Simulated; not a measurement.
Species: La V. Configuration: [Kr] 4d9.5 5s2 5p5 5d0.5 (fractional occupations, a model configuration). All-electron calculation, scalar-relativistic Kohn-Sham, exchange-only B88, spin-polarised, spherical densities, finite nucleus; open shells are filled with parallel spins first (spin-orbit coupling, left out, can overturn this in heavy ions); Fermi nuclear charge, rms radius 4.855 fm. Program: a radial shooting solver on a logarithmic mesh with Libxc functionals.

Normalised radial functions P(r) = r R(r), r in bohr:

| r | 4d down | 5d down |
|---|---|---|
| 0.003205 | 0.0001 | 0.0000 |
| 0.00424 | 0.0003 | 0.0001 |
| 0.005656 | 0.0006 | 0.0002 |
| 0.007543 | 0.0013 | 0.0005 |
| 0.009981 | 0.0028 | 0.0010 |
| 0.01331 | 0.0062 | 0.0022 |
| 0.01775 | 0.0132 | 0.0047 |
| 0.02349 | 0.0269 | 0.0096 |
| 0.03133 | 0.0545 | 0.0194 |
| 0.04179 | 0.1057 | 0.0376 |
| 0.05529 | 0.1905 | 0.0677 |
| 0.07375 | 0.3237 | 0.1148 |
| 0.09836 | 0.4968 | 0.1754 |
| 0.1301 | 0.6585 | 0.2306 |
| 0.1736 | 0.7176 | 0.2464 |
| 0.2315 | 0.5354 | 0.1723 |
| 0.3063 | 0.0623 | -0.0057 |
| 0.4086 | -0.6084 | -0.2403 |
| 0.5449 | -1.1491 | -0.3817 |
| 0.7268 | -1.2569 | -0.2824 |
| 0.9616 | -0.9498 | 0.0520 |
| 1.283 | -0.4965 | 0.4746 |
| 1.711 | -0.1732 | 0.7439 |
| 2.263 | -0.0387 | 0.7249 |
| 3.019 | -0.0045 | 0.4812 |
| 4.026 | -0.0002 | 0.2084 |
| 5.327 | 0.0000 | 0.0552 |
| 7.106 | 0.0000 | 0.0070 |

4d down: eigenvalue -144.95 eV, 1 radial node at r = 0.315 bohr, <r> = 0.760 bohr, 90 % of the charge inside 1.14 bohr. 5d down (empty): eigenvalue -33.342 eV, 2 radial nodes at r = 0.304, 0.928 bohr, <r> = 2.19 bohr, 90 % of the charge inside 3.21 bohr.

Cost: the run behind this needed 0.26 s of wall time on one thread (processor not recorded).
